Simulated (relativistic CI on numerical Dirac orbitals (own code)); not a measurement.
Radial Dirac CI calculation of Yb¹⁷⁺.

Command:

```sh
python run_levels.py task.json out
```

Input:

```
atom Yb  Z=70  charge=17  electrons=53
nucleus A=174  rms_radius_fm=4.7797
hamiltonian dirac-coulomb  breit=on  qed=on  c_scale=1
orbitals kli  potential=per-configuration
slater_scale 1
correlation none
mixing on
grid step=0.006 r_max=8.3
scf mixing=0.4 start=green max_iterations=150 tolerance=2e-08 node_fill=0
configurations
  [Kr] 4d10 4f7
end
```

Output:

```
SCF 1: [Kr] 4d10 4f7
 iter      energy (Ha)   residual   last orbital (Ha)
    1    -13774.987663   6.10e+00    -36.10206
    2    -13927.970832   2.83e+00    -23.22082
    3    -13965.476088   3.78e-01    -14.95971
    4    -13966.352659   2.11e-01    -15.72526
    5    -13966.546644   3.79e-02    -15.11123
    6    -13966.558948   2.43e-03    -15.00394
    7    -13966.558847   1.03e-03    -14.99756
    8    -13966.558795   6.73e-05    -15.00031
    9    -13966.558790   1.33e-05    -15.00047
   10    -13966.558791   1.09e-07    -15.00043
   11    -13966.558791   1.86e-08    -15.00043
orbital energies (Ha): 3d5/2 -71.0168  4s -32.4096  4p1/2 -29.2340  4p3/2 -27.2858  4d3/2 -22.0278  4d5/2 -21.6534  4f5/2 -15.0775  4f7/2 -15.0004
configuration averages (Ha): Dirac-Coulomb, Breit, QED
  4f7                         -13966.558791   14.118928    9.549820
levels: no., configuration, term, J, E (cm-1), weight
   1 4f7                    8S*  7/2              0.0  0.94
   2 4f7                    6P*  7/2          59634.1  0.59
   3 4f7                    6P*  5/2          61952.4  0.73
   4 4f7                    6P*  3/2          64006.7  0.83
   5 4f7                    6I*  7/2          66071.7  0.84
   6 4f7                    6I*  17/2         67358.1  0.92
   7 4f7                    6I*  9/2          67459.9  0.89
   8 4f7                    6I*  11/2         68504.2  0.92
   9 4f7                    6I*  15/2         68814.0  0.94
  10 4f7                    6I*  13/2         69010.1  0.94
  11 4f7                    6D*  9/2          75638.9  0.85
  12 4f7                    6D*  7/2          79219.3  0.67
  13 4f7                    6D*  1/2          79400.5  0.97
  14 4f7                    6D*  3/2          80279.9  0.81
lowest total energy -13943.678606 Ha
end: converged
```

Against the reference input this run has: node fill of the KLI weights 0, grid step 0.006, nuclear radius 4.7797 fm. The reference run ends at -13943.416518 Ha with Breit and QED terms. With a changed speed of light or nuclear radius the levels are not those of the real ion, and the QED model is not rescaled.

Run time about 0.19 s of CPU on one thread of Neoverse-V2 (shared host).
